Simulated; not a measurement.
Ru(C5H4Me)(CO)2(GeH3) (C₈H₁₀GeO₂Ru). The state is a singlet with charge 0. Geometry r2SCAN-D4/def2-SVP.

```xyz
22

Ru   -0.6578    0.1503   -0.1628
C     1.4908   -0.5173   -0.5818
C     1.9054   -1.7562   -1.3098
C     1.2959    0.7785   -1.1462
C     0.9908    1.7006   -0.0832
C     1.0081    0.9738    1.1435
C     1.2944   -0.3941    0.8432
H     1.4854   -2.6578   -0.8410
H     3.0042   -1.8543   -1.2970
H     1.5809   -1.7295   -2.3597
H     1.3781    1.0274   -2.2048
H     0.8033    2.7687   -0.1922
H     0.8335    1.3888    2.1367
H     1.3872   -1.2027    1.5691
C    -1.5204   -1.4804   -0.3219
O    -2.0128   -2.5238   -0.4200
C    -1.9214    0.9893   -1.2281
O    -2.6807    1.5321   -1.9123
Ge   -2.1661    0.6120    1.7422
H    -2.1206    2.1087    2.1356
H    -1.7298   -0.1803    2.9992
H    -3.6484    0.2662    1.4913
```

In the def2 sets Ru takes a core potential; there is no spin–orbit coupling.

Question: Estimate the orbital energies around the gap (eV) with PBE-D4/def2-SVP, PBE-D4/def2-TZVP, BLYP-D4/def2-TZVP, r2SCAN-D4/def2-TZVP, PBE0-D4/def2-SVP.

Answer: 
```
orbital  PBE-D4/def2-SVP  PBE-D4/def2-TZVP  BLYP-D4/def2-TZVP  r2SCAN-D4/def2-TZVP  PBE0-D4/def2-SVP
 HOMO−9            -9.72             -9.77              -9.59               -10.13            -11.22
 HOMO−8            -9.17             -9.23              -9.15                -9.57            -10.70
 HOMO−7            -8.06             -8.13              -7.96                -8.42             -9.36
 HOMO−6            -7.77             -7.87              -7.75                -8.21             -9.12
 HOMO−5            -7.50             -7.58              -7.43                -7.86             -8.76
 HOMO−4            -7.25             -7.31              -7.13                -7.53             -8.41
 HOMO−3            -6.79             -6.86              -6.70                -7.10             -8.02
 HOMO−2            -6.49             -6.57              -6.43                -6.82             -7.74
 HOMO−1            -5.97             -6.07              -5.92                -6.27             -7.19
   HOMO            -5.64             -5.73              -5.55                -5.91             -6.69
   LUMO            -1.75             -1.86              -1.74                -1.69             -0.80
 LUMO+1            -1.53             -1.65              -1.54                -1.49             -0.64
 LUMO+2            -0.87             -0.99              -0.87                -0.76              0.10
 LUMO+3            -0.83             -0.94              -0.82                -0.72              0.15
 LUMO+4            -0.73             -0.87              -0.79                -0.63              0.22
 LUMO+5            -0.64             -0.79              -0.68                -0.56              0.45
```

Wall-clock times with 22 atoms in the input: PBE-D4/def2-SVP single point, 5 s; PBE-D4/def2-TZVP single point, 9.5 s; PBE0-D4/def2-SVP single point, 9.5 s; BLYP-D4/def2-TZVP single point, 11 s; r2SCAN-D4/def2-TZVP single point, 23 s. They ran on 4 threads of Arm Neoverse V2. Launch command: `dft run in.yaml --threads 4 --pin off --events-out ev --progress --plain --max-ram 6963MiB`. This isn't a like-for-like benchmark. The hosts were shared with other jobs. The program was a development build.
